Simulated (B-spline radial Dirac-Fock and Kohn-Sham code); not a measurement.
## Form factor and incoherent scattering function of Bi³⁺

System: bismuth as Bi³⁺, [Xe] 4f14 5d10 6s1 6p1 (not the ground configuration).

Level of theory: relativistic Hartree-Fock (Dirac-Fock) wave functions, averaged over the configuration; an atomic code on a B-spline grid. f₀ is the Fourier transform of the spherical electron density, S the Waller-Hartree incoherent function, and s = sin θ/λ.

```
s (Å⁻¹)      f₀       S
      0  80.000   0.000
   0.05  79.217   0.867
    0.1  77.045   3.015
   0.15  73.903   5.616
    0.2  70.245   8.177
   0.25  66.418  10.586
    0.3  62.635  12.877
   0.35  59.018  15.093
    0.4  55.630  17.260
   0.45  52.501  19.380
    0.5  49.637  21.449
    0.6  44.646  25.388
    0.7  40.465  28.971
    0.8  36.869  32.119
    0.9  33.687  34.840
      1  30.819  37.219
    1.1  28.222  39.356
    1.2  25.884  41.326
    1.4  21.989  44.920
    1.6  19.089  48.163
    1.8  17.010  51.120
      2  15.507  53.807
    2.5  12.897  59.268
      3  10.690  63.103
    3.5   8.701  65.860
      4   7.142  67.976
      5   5.350  71.079
      6   4.505  73.229
```

f₀ starts at the number of electrons, 80, and has fallen to half at s ≈ 0.71 Å⁻¹. The sum of ⟨r²⟩ over the electrons is 43.35 bohr².

Values without a named source are computed, but for edge energies of neutral atoms, which are taken from tables.
